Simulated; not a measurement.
Bi3+, 80 electrons, occupied as [Hg].

Method: non-relativistic Kohn-Sham, BLYP, spin-unpolarised, spherical densities, point nucleus; relativity is left out, which matters for an element this heavy; computed with a radial shooting solver on a logarithmic mesh with Libxc functionals.

Energy parts (eV):
| part | energy |
|---|---|
| total | -546906.54 |
| kinetic | 546801.26 |
| electron-nucleus | -1298831.18 |
| Hartree | 215190.49 |
| exchange-correlation | -10067.10 |

Orbitals (lengths in bohr, moments of r in powers of bohr; <r^-3> diverges for s and p1/2; r(max) is where P^2 peaks):
| orbital | occ. | eigenvalue (eV) | r(max) | <r> | <r^-3> |
|---|---|---|---|---|---|
| 1s | 2 | -81057.24 | 0.01210 | 0.01823 | - |
| 2s | 2 | -13721.67 | 0.06568 | 0.07663 | - |
| 2p | 6 | -13222.09 | 0.05090 | 0.06471 | 20380 |
| 3s | 2 | -3311.126 | 0.1789 | 0.1926 | - |
| 3p | 6 | -3072.610 | 0.1680 | 0.1831 | 4494 |
| 3d | 10 | -2627.153 | 0.1316 | 0.1595 | 806.7 |
| 4s | 2 | -764.8723 | 0.3960 | 0.4198 | - |
| 4p | 6 | -659.6119 | 0.3942 | 0.4221 | 1090 |
| 4d | 10 | -464.9974 | 0.3847 | 0.4253 | 175.3 |
| 4f | 14 | -200.5493 | 0.3375 | 0.4318 | 40.73 |
| 5s | 2 | -152.5661 | 0.8557 | 0.9245 | - |
| 5p | 6 | -116.6128 | 0.8974 | 0.9877 | 209.7 |
| 5d | 10 | -57.7545 | 1.024 | 1.202 | 23.61 |
| 5f | 0 | -11.8111 | 2.850 | 3.369 | 0.4366 |
| 6s | 2 | -35.5145 | 2.020 | 2.237 | - |
| 6p | 0 | -27.2584 | 2.291 | 2.562 | 27.00 |
| 6d | 0 | -16.0615 | 3.175 | 3.532 | 2.416 |

The highest occupied level is 6s at -35.514 eV. Summed over all electrons, <r^2> = 43.69 bohr^2, which gives a Langevin (diamagnetic) susceptibility term of -34.6 x 10^-6 cm^3/mol. The electron density at the nucleus is 4.112e+05 e/bohr^3. The density falls to 0.001 e/bohr^3 at r = 3.67 bohr.

Time and hardware: the run behind this took 0.15 s of wall time on one thread (processor not recorded).
